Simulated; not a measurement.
Geometry (Å), basis def2-QZVPP:
```xyz
6

Si    -1.55689    -0.01072     0.03242
Ge     0.73063     0.00503    -0.01521
H     -2.28844     1.22714     0.33002
H     -2.28308    -1.25862    -0.23483
H      1.49677    -1.27473    -0.32311
H      1.49123     1.29531     0.26089
```

Output of a run of the program:

```
Functional definition: PBE0
integrals: 0.20 GiB planned
1185 factors; their error is unknown
mean field: 1.77 GiB planned
mean field evaluation 1: about -64441.9804 eV, gradient 1.2e1 eV
mean field evaluation 2: about -64442.4532 eV, gradient 7.6e0 eV
mean field evaluation 4: about -64442.6458 eV, gradient 7.5e-1 eV
mean field evaluation 8: about -64442.7934 eV, gradient 2.9e-1 eV
mean field evaluation 16: about -64442.7934 eV, gradient 3.0e-5 eV
mean field -64442.79342965 eV, -2368.2289776455 hartree, gradient 3.0e-5 eV, S^2 0.754529; 0 other end points of the search recorded, 0 dependent functions left out
reference -64442.79346994 eV, -2368.2289791260 hartree; 25, 24 occupied and 254, 255 virtual orbitals, 1185 factors
Total energy: -64442.79346994 eV, -2368.2289791260 hartree
```

Write an input that produces this run.

One answer among several that fit: 
Input:
```yaml
crystal:
  periodic: [false, false, false]
  atoms:
    - {symbol: Si, position_ang: [-1.55689240, -0.01072249, 0.03241634]}
    - {symbol: Ge, position_ang: [0.73062527, 0.00503190, -0.01521248]}
    - {symbol: H, position_ang: [-2.28844008, 1.22713903, 0.33001745]}
    - {symbol: H, position_ang: [-2.28308120, -1.25862361, -0.23483298]}
    - {symbol: H, position_ang: [1.49677345, -1.27472892, -0.32310709]}
    - {symbol: H, position_ang: [1.49123289, 1.29530766, 0.26089327]}
basis:
  gaussian:
    orbitals: def2-QZVPP.json
hamiltonian:
  xc: {name: PBE0}
total_charge: 1
magnetization: {spin_polarized: true, initial_magnetization: 1}
```
A basis named .json is the Basis Set Exchange file of that set.
